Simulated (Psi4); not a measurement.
ClF, charge +1, doublet, geometry from GFN2-xTB (a state made from the parent by changing its charge; the spin is typed, not shown lowest); CCSD/aug-cc-pVDZ (Psi4).

Starting point, a job that works:

The Psi4 input:
```
memory 2 GB

molecule mol {
1 2
  F    -0.000000   -0.000000   -1.046101
  Cl    0.000000    0.000000    0.553818
}

set basis aug-cc-pvdz
set reference uhf

energy('ccsd')
print_variables()
```

It converges to -558.78024 Eh.

Edit:
```diff
-energy('ccsd')
+energy('ccssd')
 print_variables()
```

What happens when this is run?

The method is misspelt. The program stops before any SCF cycle: `psi4.driver.p4util.exceptions.MissingMethodError: Method=ccssd is not available for any derivative level. Did you mean? ccd ccsd cisd qcisd lccsd`.

Edit:
```diff
 set reference uhf
+set maxiter 4
```

What happens when this is run?

maxiter is too small. The run doesn't converge: `Could not converge SCF iterations in 4 iterations.`.

Edit:
```diff
 1 2
-  F    -0.000000   -0.000000   -1.046101
-  Cl    0.000000    0.000000    0.553818
+F    -0.00000000   -0.00000000   -1.04610145
+CI    0.00000000    0.00000000    0.55381842
 }
```

Predict the outcome of the edited job.

The element symbol of atom 2 was typed as CI. The program stops before any SCF cycle: `qcelemental.exceptions.NotAnElementError: CI`.

Edit:
```diff
+symmetry d2h
 }
```

Predict the outcome of the edited job.

A point group was forced that the molecule lacks. The program stops before any SCF cycle: `Fatal Error: User specified point group (D2h) is not a subgroup of the highest`.
